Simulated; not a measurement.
All-electron atom: the nobelium ion No89+ in [Ne] 3s2 3p1. Method: scalar-relativistic Kohn-Sham, exchange-only LDA, spin-polarised, spherical densities, point nucleus; open shells are filled with parallel spins first (spin-orbit coupling, left out, can overturn this in heavy ions); computed with a radial shooting solver on a logarithmic mesh with Libxc functionals.

Normalised radial functions P(r) = r R(r), r in bohr:

```
   r/bohr * 3s down (the largest magnitude, 3.21, reaches the edge; | marks zero)
0.0007532                             |     *
 0.001037                             |      *
 0.001429                             |       *
 0.001967                             |         *
 0.002709                             |          *
 0.003701                             |          *
 0.005097                             |          *
 0.007019                             |        *
 0.009666                             |    *
  0.01331                            *|
  0.01833                    *        |
  0.02525              *              |
  0.03449             *               |
   0.0475                    *        |
  0.06541                             |       *
  0.09007                             |                       *
    0.124                             |                          *
   0.1708                             |               *
   0.2352                             |    *
   0.3214                             |*
```

3s down: eigenvalue -15432.0 eV, 2 radial nodes at r = 0.0128, 0.0567 bohr, <r> = 0.118 bohr, 90 % of the charge inside 0.173 bohr.

Cost: the calculation behind this took 0.12 s on one thread (processor not recorded).
